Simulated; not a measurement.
Pu III, configuration [Rn] 5f6. Method: scalar-relativistic Kohn-Sham, r2SCAN, spin-polarised, spherical densities, finite nucleus; open shells are filled with parallel spins first (spin-orbit coupling, left out, can overturn this in heavy ions); meta-GGA in the generalised Kohn-Sham scheme; Fermi nuclear charge, rms radius 5.8948 fm; computed with a radial shooting solver on a logarithmic mesh with Libxc functionals.

Normalised radial functions P(r) = r R(r), r in bohr:

r	6p up	5f up
0.001284	0.0035	0.0000
0.001726	0.0056	0.0000
0.00232	0.0089	0.0000
0.003119	0.0140	0.0000
0.004194	0.0220	0.0000
0.005639	0.0341	0.0000
0.007521	0.0511	0.0000
0.01011	0.0751	0.0001
0.01359	0.1055	0.0004
0.01828	0.1383	0.0012
0.02457	0.1627	0.0032
0.03304	0.1591	0.0085
0.04407	0.1055	0.0209
0.05924	-0.0117	0.0489
0.07965	-0.1569	0.1048
0.1071	-0.2280	0.1995
0.144	-0.1121	0.3260
0.1936	0.1594	0.4354
0.2582	0.3206	0.4353
0.3471	0.1167	0.2356
0.4667	-0.3186	-0.1590
0.6275	-0.4585	-0.5998
0.8436	-0.0251	-0.8756
1.125	0.5949	-0.8928
1.513	0.8964	-0.7196
2.034	0.7324	-0.4784
2.734	0.3784	-0.2633
3.676	0.1206	-0.1160
4.943	0.0215	-0.0375

6p up: eigenvalue -37.327 eV, 4 radial nodes at r = 0.0578, 0.164, 0.377, 0.853 bohr, <r> = 1.75 bohr, 90 % of the charge inside 2.52 bohr. 5f up: eigenvalue -16.304 eV, 1 radial node at r = 0.419 bohr, <r> = 1.36 bohr, 90 % of the charge inside 2.20 bohr.

The calculation behind this took 0.33 s of wall time on one thread (processor not recorded).
